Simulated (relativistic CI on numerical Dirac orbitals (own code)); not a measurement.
Method of calculation: Dirac-Coulomb-Breit CI, separate exchange-only KLI orbitals for each configuration, model QED (radiative potential, 1s self-energy scaled to tabulated hydrogen-like ionisation energies), unscaled Slater integrals (own radial code, finite nucleus).

Configuration list (outside the closed core 1s2): 2s2 2p2, 2s 2p3, 2p4, 2s2 2p 3s, 2s2 2p 3p, 2s2 2p 3d, 2p3 3s, 2p3 3p, 2p3 3d, 2s 2p2 3s, 2s 2p2 3p, 2s2 2p 4s, 2s 2p2 3d, 2s2 2p 4p, 2s2 2p 4d, 2s2 2p 4f, 2s2 3s2, 2s2 3s 3p, 2s2 3s 3d, 2s2 2p 5s, 2s2 3p2, 2s2 2p 5p, 2s2 2p 5d, 2s2 2p 5f, 2s2 2p 5g, 2s2 3p 3d, 2s 2p2 4s, 2s 2p 3s2, 2s2 3d2, 2s 2p2 4p, 2s 2p2 4d, 2s 2p 3s 3p, 2s 2p2 4f, 2s 2p 3s 3d, 2s 2p 3p2, 2s 2p 3p 3d. Levels of other configurations are missing.

At this charge energies of transitions that change n are usually good to better than 1 %, and those within a shell (Δn = 0) to a few per cent.

Outline of the computed level scheme of Rf XCIX. Lowest level of each configuration: 2s2 2p2 3P_0 at 0.0 eV; 2s 2p3 3P°_2 at 8015.9 eV; 2p4 3P_2 at 16245.1 eV; 2s2 2p 3s 3P°_0 at 24570.9 eV; 2s2 2p 3p 3D_1 at 24717.8 eV; 2s 2p2 3s 5P_1 at 25085.1 eV; 2s 2p2 3p 3P°_1 at 25251.1 eV; 2s2 2p 3d 3F°_2 at 27063.9 eV; 2s 2p2 3d 3D_1 at 27583.5 eV.

Some strong electric-dipole decays among the lowest 45 levels: 2s2 2p 3d 3D°_1 → 2s2 2p2 3P_0 (9.1e+15 s⁻¹); 2s 2p2 3d 3D_3 → 2s 2p3 3P°_2 (6.3e+15 s⁻¹); 2s2 2p 3d 3F°_3 → 2s2 2p2 1D_2 (6.3e+15 s⁻¹); 2s 2p2 3d 3D_2 → 2s 2p3 1P°_1 (5.6e+15 s⁻¹); 2s2 2p 3d 3P°_2 → 2s2 2p2 3P_1 (5.5e+15 s⁻¹); 2s 2p2 3p 3P°_1 → 2s2 2p2 3P_0 (2.6e+15 s⁻¹); 2s2 2p 3s 3P°_0 → 2s2 2p2 3P_1 (1.5e+15 s⁻¹); 2s 2p2 3p 3D°_1 → 2s2 2p2 3P_0 (1.5e+15 s⁻¹).

LS names give the leading component of a level, which can be under half, so a name can repeat, a term be missing and a line seem to break the LS rules.

The run behind this took 7.6 s on one thread (processor not recorded).
